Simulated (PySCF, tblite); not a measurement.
Isomers of C7H19NSi. All values are computed: GFN2-xTB (tblite) harmonic vibrations without scaling, gas phase. This tight-binding method is rough: wavenumbers can miss measured ones by several per cent, in bad cases by 10 to 20. Modes of hydrogen on silicon can be 10 to 20 % off. One conformer each.

Electronic energies: PBE0-D3(BJ)/def2-SVP at its own geometries (PySCF, gas phase).

```tsv
SMILES	electronic energy, lowest = 0 (kcal/mol)
CC(C)[Si@@H](N)C(C)(C)C	0.0
CC(C)[C@H](C)[SiH2]N(C)C	18.8
C[SiH2]N(C(C)C)C(C)C	11.0
CC[C@@H](C)N([SiH3])C(C)C	20.1
```

Question: How do GFN2-xTB zero-point energies change the relative energies?

Answer: 
| SMILES | ZPE (kcal/mol) | of it from modes above 1550 cm⁻¹ | electronic (kcal/mol) | with ZPE, lowest = 0 (kcal/mol) | lowest mode (cm⁻¹) | rings |
| --- | --- | --- | --- | --- | --- | --- |
| CC(C)[Si@@H](N)C(C)(C)C | 155.8 | 81.9 | 0.0 | 0.0 | 22 | 0 |
| C[SiH2]N(C(C)C)C(C)C | 154.5 | 79.8 | 11.0 | 9.7 | 8 | 0 |
| CC(C)[C@H](C)[SiH2]N(C)C | 154.9 | 79.0 | 18.8 | 17.9 | 38 | 0 |
| CC[C@@H](C)N([SiH3])C(C)C | 153.8 | 78.5 | 20.1 | 18.1 | 65 | 0 |

The zero-point energies span 2.0 kcal/mol, from `CC[C@@H](C)N([SiH3])C(C)C` to `CC(C)[Si@@H](N)C(C)(C)C`. The order is unchanged.

Question: And how do the electronic energies of GFN2-xTB itself compare?

Answer: `CC(C)[Si@@H](N)C(C)(C)C` 18.4; `C[SiH2]N(C(C)C)C(C)C` 5.4; `CC(C)[C@H](C)[SiH2]N(C)C` 12.1; `CC[C@@H](C)N([SiH3])C(C)C` 0.0 kcal/mol, lowest = 0. Against the energies above, taken from the same isomer `CC(C)[Si@@H](N)C(C)(C)C`, the largest difference is 38.5 kcal/mol. The two levels were optimised apart and needn't hold the same conformer.

Wall times with 28 atoms in the input: PBE0-D3(BJ)/def2-SVP geometry optimisation in PySCF (4 runs), 7.2 to 21 min each. They ran on one thread of Arm Neoverse N1 or Intel Xeon at 2.5 GHz. The times give a sense of scale. The hosts were shared, so the times are rough.
